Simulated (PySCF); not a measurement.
A PySCF script (with the pyscf-properties extension) for the NMR shieldings of SMILES C#CC[C@@H]1C[SiH2]C=C[S@]1=O, C7H10OSSi, on a GFN2-xTB geometry:

```python
import basis_set_exchange as bse
import numpy as np
from pyscf import gto, dft
from pyscf.prop import nmr

atoms = """
C     3.652470    0.331314    0.833972
C     2.813221    0.051867    0.028053
C     1.756292   -0.269160   -0.907523
C     0.386642    0.048127   -0.315698
C    -0.041627   -0.901466    0.782256
Si   -1.842877   -0.604307    1.347946
C    -2.522182    0.774442    0.263517
C    -2.066638    0.974674   -0.962099
S    -0.856833   -0.136582   -1.707377
O    -0.310112    0.585547   -2.860449
H     4.409046    0.571003    1.519657
H     1.888922    0.317138   -1.822841
H     1.812783   -1.329601   -1.172848
H     0.357386    1.089406    0.013516
H     0.647618   -0.799393    1.622823
H     0.067268   -1.924390    0.415306
H    -1.879483   -0.156869    2.743514
H    -2.631108   -1.824031    1.145070
H    -3.262819    1.454212    0.664957
H    -2.383116    1.758746   -1.634788
"""
names = dict.fromkeys(["C", "Si", "S", "O", "H"], "pcSseg-1")
basis = {el: gto.basis.parse(bse.get_basis(n, elements=[el], fmt="nwchem")) for el, n in names.items()}
mol = gto.M(atom=atoms, basis=basis, charge=0, verbose=0)
mf = dft.RKS(mol, xc="PBE0")
mf.grids.level = 2
mf.grids.alignment = dft.numint.BLKSIZE   # the property module wants whole blocks of grid points
mf.conv_tol = 1e-9
mf.kernel()

calc = nmr.RKS(mf)   # GIAO
C = mf.mo_coeff
Co = C[:, mf.mo_occ > 0]
resp = mf.gen_response(singlet=True, hermi=2)
def vind(x):   # induced exchange potential for any number of trial vectors
    d = np.einsum("pi,xij,qj->xpq", C, 2 * x.reshape(-1, C.shape[1], Co.shape[1]), Co, optimize=True)
    return np.einsum("xpq,pi,qj->xij", resp(d - d.transpose(0, 2, 1)), C, Co, optimize=True).ravel()
mo1, _ = nmr.rhf.solve_mo1(calc, with_cphf=vind)
sigma = calc.kernel(mo1)
for i, s in enumerate(sigma):   # ppm
    w = np.linalg.eigvalsh((s + s.T) / 2)
    print("%2d %-2s iso %8.1f  s11 %8.1f  s22 %8.1f  s33 %8.1f" % (i, mol.atom_pure_symbol(i), w.mean(), *w))
```

**Question.** Give the expected output.

**Answer.** 
```
 0 C  iso    109.4  s11     33.1  s22     39.7  s33    255.6
 1 C  iso    100.2  s11      0.9  s22      5.5  s33    294.1
 2 C  iso    162.9  s11    150.1  s22    165.2  s33    173.3
 3 C  iso    114.5  s11     77.7  s22    111.3  s33    154.5
 4 C  iso    179.8  s11    167.2  s22    179.4  s33    192.9
 5 Si iso    409.7  s11    380.0  s22    409.6  s33    439.4
 6 C  iso     55.1  s11    -54.4  s22     38.1  s33    181.8
 7 C  iso      4.8  s11    -92.6  s22     18.7  s33     88.4
 8 S  iso    156.7  s11     -1.5  s22     63.9  s33    407.6
 9 O  iso    293.4  s11     78.9  s22    325.1  s33    476.3
10 H  iso     30.2  s11     24.6  s22     25.0  s33     41.0
11 H  iso     28.1  s11     21.5  s22     29.4  s33     33.4
12 H  iso     29.8  s11     25.3  s22     29.1  s33     35.1
13 H  iso     29.2  s11     26.0  s22     30.4  s33     31.1
14 H  iso     29.9  s11     23.7  s22     29.5  s33     36.4
15 H  iso     31.3  s11     26.2  s22     29.9  s33     37.8
16 H  iso     27.3  s11     23.4  s22     25.4  s33     33.2
17 H  iso     27.4  s11     24.1  s22     24.9  s33     33.2
18 H  iso     25.1  s11     23.9  s22     25.3  s33     26.0
19 H  iso     23.7  s11     21.5  s22     24.4  s33     25.4
```

These numbers come from an equivalent density-fitted implementation of the same equations, which agrees with the script to about 0.01 ppm for H and up to a few tenths of a ppm for heavy atoms, so last digits may differ.

**Question.** Turn these shieldings into chemical shifts. Chemical shifts δ = σref − σ; TMS for ¹³C (186.93 ppm), ²⁹Si (349.16 ppm), ¹H (31.72 ppm); ³³S (503.73 ppm) vs CS2; ¹⁷O (336.08 ppm) vs H2O, all at this level.

**Answer.** Averaging equivalent atoms: C 7: 182.1; C 6: 131.8; C 1: 86.8; C 0: 77.5; C 3: 72.4; C 2: 24.1; C 4: 7.1; Si 5: -60.5; S 8: 347; O 9: 42.7; H 19: 7.97; H 18: 6.62; H 16: 4.38; H 17: 4.34; H 11: 3.60; H 13: 2.53; H 12: 1.90; H 14: 1.87; H 10: 1.52; H 15: 0.43 ppm. Experimental scales use liquid or dissolved standards, which lie at an offset from isolated H2O (liquid H2O: subtract about 36 ppm).

Size and cost of the density-fitted run: 234 basis functions, 66 s wall time on 1 thread of an Arm Neoverse V1, shared host; peak memory 1.1 GiB.
